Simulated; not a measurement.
The neodymium ion Nd+, configuration [Xe] 4f4 6s1. Method: scalar-relativistic Kohn-Sham, r2SCAN, spin-polarised, spherical densities, finite nucleus; open shells are filled with parallel spins first (spin-orbit coupling, left out, can overturn this in heavy ions); meta-GGA in the generalised Kohn-Sham scheme; Fermi nuclear charge, rms radius 4.9123 fm; computed with a radial shooting solver on a logarithmic mesh with Libxc functionals.

Normalised radial functions P(r) = r R(r), r in bohr:

r	4d down	4f up
0.002103	0.0000	0.0000
0.003317	0.0002	0.0000
0.005234	0.0006	0.0000
0.008258	0.0021	0.0000
0.01313	0.0074	0.0000
0.02072	0.0241	0.0003
0.03269	0.0731	0.0014
0.052	0.1996	0.0066
0.08204	0.4409	0.0278
0.1294	0.7098	0.0986
0.2042	0.6140	0.2798
0.3248	-0.2484	0.6014
0.5124	-1.2109	0.9080
0.8085	-1.1265	0.9332
1.286	-0.4114	0.6722
2.029	-0.0588	0.3604
3.201	-0.0023	0.1426
5.05	0.0000	0.0407
8.032	0.0000	0.0052
12.67	0.0000	0.0002

4d down: eigenvalue -122.00 eV, 1 radial node at r = 0.293 bohr, <r> = 0.708 bohr, 90 % of the charge inside 1.06 bohr. 4f up: eigenvalue -8.401 eV, 0 radial nodes, <r> = 1.08 bohr, 90 % of the charge inside 1.91 bohr.

The calculation behind this took 0.23 s (wall time) on one thread (processor not recorded).
